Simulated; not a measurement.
Values are calculated unless marked as measured or tabulated.
Kinetic energies: the exact non-interacting value of the Kohn-Sham orbitals and orbital-free approximations, in hartree. Species: Sb3+ [Kr] 4d10 5s2; Rf2+ [Rn] 5f14 7s2. Code: a radial shooting solver on a logarithmic mesh with Libxc functionals. Model: non-relativistic Kohn-Sham, exchange-only B88, spin-polarised, spherical densities, point nucleus. Every spin shell is full or empty, so the densities are truly spherical. Functionals are evaluated on that one density, not self-consistently.

functional         Sb3+     Rf2+
exact           6311.72  34336.1
Thomas-Fermi     5979.6    32884
von Weizsacker   2607.0    11124
TF + vW/9        6269.3    34120
TF + vW/5        6501.0    35109
LC94             6316.2    34350
revAPBEK         6330.6    34396
Perdew 92        6269.8    34122
Pearson          6254.2    34077
LKT              7514.4    39290
PG1              7256.4    38188
DePristo-Kress   6305.8    34269

Timing: of two timed runs behind this, the shorter took 0.31 s of wall time and the longer 0.52 s, on one thread (processor not recorded).
